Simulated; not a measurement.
Question: Coulomb parameter of the 6d shell of the seaborgium ion Sg+ in the model configuration [Rn] 5f14 6d4 7s1, as a second difference U = [E(n + 0.5) + E(n - 0.5) - 2 E(n)] / (0.5)^2 with all orbitals relaxed. "Bare": the charge of the atom changes with n. "Screened": the 7s shell takes up the change at fixed total charge, which measures U(6d,6d) + U(7s,7s) - 2 U(6d,7s). Calculated with a radial shooting solver on a logarithmic mesh with Libxc functionals: scalar-relativistic Kohn-Sham, PBE, spin-unpolarised, spherical densities, finite nucleus; Fermi nuclear charge, rms radius 5.97 fm (estimated from 0.836 A^(1/3) + 0.57 fm). Estimate both.

Answer: U(bare) = 8.578 eV, U(screened by 7s) = 0.307 eV, against the Slater integral F0(6d,6d) = 11.177 eV with frozen orbitals.

Time and hardware: 5 timed runs behind this took 0.26 s of wall time each, on one thread (processor not recorded).
